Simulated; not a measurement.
Input (SVWN5/def2-TZVP):

Input:
```yaml
crystal:
  periodic: [false, false, false]
  atoms:
    - {symbol: F, position_ang: [0.05224524, -0.11262813, -1.41362780]}
    - {symbol: H, position_ang: [-0.00015039, -0.21968391, -0.48950320]}
    - {symbol: F, position_ang: [-0.05488870, 0.03424499, 1.29652187]}
    - {symbol: H, position_ang: [0.02394154, 0.92513222, 1.54345662]}
basis:
  gaussian:
    orbitals: def2-TZVP
hamiltonian:
  xc: {name: SVWN5}
relax: {f_tol: 0.003, max_steps: 100}
```

End of the output:

```
integrals: 0.01 GiB planned
400 factors; their error is unknown
mean field: 0.11 GiB planned
mean field -5433.97606070 eV, -199.6949369494 hartree, gradient 5.8e-6 eV, S^2 0.000000; 0 other end points of the search recorded, 0 dependent functions left out
the calculation of the forces begins
reference -5433.97607479 eV, -199.6949374674 hartree; 10, 10 occupied and 64, 64 virtual orbitals, 400 factors
relax step   3: F+E_penalty+E_count = -5433.97606070 eV  Δ(F+E_penalty+E_count) = -7.761e-3 eV  max|allowed force component| = 1.247e-1 eV/Å  Δτ_max = 0.1238 Å  (27 SCF iters, accepted)
these checks for a lower state are left out or cut short: starts, cluster_reference, orbital_swaps, neighbouring_geometries, increment
integrals: 0.01 GiB planned
400 factors; their error is unknown
mean field: 0.11 GiB planned
mean field evaluation 32: about -5433.9812 eV, gradient 1.1e0 eV
mean field -5433.97841998 eV, -199.6950236515 hartree, gradient 6.3e-6 eV, S^2 0.000000; 0 other end points of the search recorded, 0 dependent functions left out
the calculation of the forces begins
reference -5433.97843414 eV, -199.6950241718 hartree; 10, 10 occupied and 64, 64 virtual orbitals, 400 factors
relax step   4: F+E_penalty+E_count = -5433.97841998 eV  Δ(F+E_penalty+E_count) = -2.359e-3 eV  max|allowed force component| = 1.213e-1 eV/Å  Δτ_max = 0.0286 Å  (28 SCF iters, accepted)
these checks for a lower state are left out or cut short: starts, cluster_reference, orbital_swaps, neighbouring_geometries, increment
integrals: 0.01 GiB planned
400 factors; their error is unknown
mean field: 0.11 GiB planned
mean field -5433.97853746 eV, -199.6950279686 hartree, gradient 6.3e-6 eV, S^2 0.000000; 0 other end points of the search recorded, 0 dependent functions left out
the calculation of the forces begins
reference -5433.97855161 eV, -199.6950284888 hartree; 10, 10 occupied and 64, 64 virtual orbitals, 400 factors
relax step   5: F+E_penalty+E_count = -5433.97853746 eV  Δ(F+E_penalty+E_count) = -1.175e-4 eV  max|allowed force component| = 6.935e-2 eV/Å  Δτ_max = 0.0069 Å  (29 SCF iters, accepted)
these checks for a lower state are left out or cut short: starts, cluster_reference, orbital_swaps, neighbouring_geometries, increment
integrals: 0.01 GiB planned
400 factors; their error is unknown
mean field: 0.11 GiB planned
mean field -5433.97859297 eV, -199.6950300087 hartree, gradient 6.3e-6 eV, S^2 0.000000; 0 other end points of the search recorded, 0 dependent functions left out
the calculation of the forces begins
reference -5433.97860713 eV, -199.6950305289 hartree; 10, 10 occupied and 64, 64 virtual orbitals, 400 factors
relax step   6: F+E_penalty+E_count = -5433.97859297 eV  Δ(F+E_penalty+E_count) = -5.551e-5 eV  max|allowed force component| = 8.121e-4 eV/Å  Δτ_max = 0.0020 Å  (29 SCF iters, accepted)
integrals: 0.01 GiB planned
400 factors; their error is unknown
mean field: 0.11 GiB planned
mean field evaluation 64: about -5424.7203 eV, gradient 8.5e1 eV
mean field -5433.97859297 eV, -199.6950300087 hartree, gradient 6.3e-6 eV, S^2 0.000000; 1 other end points of the search recorded, 0 dependent functions left out
the calculation of the forces begins
reference -5433.97860713 eV, -199.6950305289 hartree; 10, 10 occupied and 64, 64 virtual orbitals, 400 factors
Total energy: -5433.97860713 eV, -199.6950305289 hartree
Atom 0 at     0.053812    -0.052683    -1.313967 Å, force    -0.000053    -0.000417     0.000234 eV/Å
Atom 1 at    -0.004616    -0.215495    -0.380877 Å, force     0.000047     0.000640     0.000395 eV/Å
Atom 2 at    -0.056858    -0.012697     1.234980 Å, force    -0.000018    -0.000536    -0.000812 eV/Å
Atom 3 at     0.028810     0.907941     1.396711 Å, force     0.000023     0.000312     0.000183 eV/Å
Dipole moment:     0.008017     0.353213     0.614270 e Å
```
